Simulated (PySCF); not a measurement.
Input of a run (PBE0-D3(BJ)/def2-SVP geometry optimisation, gas phase (PySCF 2.14.0)), started from a GFN2-xTB structure with every atom displaced at random (by about 0.01 Å):
```
{"job": {"xc": "PBE0", "basis": "def2-SVP", "d3": "d3bj", "grid": 1, "shake": 0.01, "kind": "geom"}, "charge": 0, "multiplicity": 1}
C      1.810970     1.724380     0.606400
C      1.296340     0.690980     0.292310
Si     0.495830    -0.909830    -0.179580
F      1.431340    -1.582820    -1.342780
C     -1.154660    -0.614200    -1.004840
C     -2.114300     0.048770    -0.427950
S     -3.185200     0.842730     0.354320
H      2.241680     2.676160     0.860780
H      0.499440    -1.866700     0.937460
H     -1.271000    -1.030410    -1.970020
```

Output (energies in Eh, forces in Eh/bohr):
```
step   0  E = -940.77180845  max force = 0.047688
step   1  E = -940.77440583  max force = 0.008196
step   2  E = -940.77506575  max force = 0.003420
step   3  E = -940.77538255  max force = 0.002122
step   4  E = -940.77569520  max force = 0.003740
step   5  E = -940.77606234  max force = 0.004653
step   6  E = -940.77637910  max force = 0.003263
step   7  E = -940.77661938  max force = 0.003134
step   8  E = -940.77712795  max force = 0.004822
step   9  E = -940.77756108  max force = 0.007488
step  10  E = -940.77786115  max force = 0.004342
step  11  E = -940.77808404  max force = 0.000761
step  12  E = -940.77809307  max force = 0.001125
step  13  E = -940.77810325  max force = 0.000423
optimisation converged
```

Question: Summarise the run.

Answer: The energy falls by 4.0 kcal/mol over 14 energy and gradient evaluations, the largest force component goes from 0.0477 to 4.2e-04 Eh/bohr, and the atoms move by 0.726 Å rms after alignment. The bond that changes most is C5–H10 (outer carbon of cumulated double bonds to hydrogen on carbon), which lengthens by 0.040 Å. Bonds longer at the end by more than 0.005 Å: 5 of 9; shorter: 3. Among the angles that change most is F4–Si3–C5, from 104.8° to 110.0°. Among the dihedrals that turn most is C2–Si3–C5–C6, from -57° to 11°. The energy never rose by more than 1e-6 Eh on the way. The first step brought 41 % of the lowering.

Question: What are the final bond lengths?

Answer: C1≡C2 1.216 Å, C2–Si3 1.824 Å, Si3–F4 1.626 Å, Si3–C5 1.848 Å, C5=C6 1.314 Å, C6=S7 1.554 Å, C1–H8 1.076 Å, Si3–H9 1.483 Å, C5–H10 1.097 Å. Numbering counts from 1 in the input's order; the species is `C#C[Si@H](F)C=C=S`.

The run used 121 basis functions and 123 SCF cycles in all. On an Arm Neoverse V1 with one thread, on a shared host, this took 92 s and 0.51 GiB of memory at its peak.

Not checked by PBE0-D3(BJ)/def2-SVP frequencies. One conformer, not necessarily the lowest.
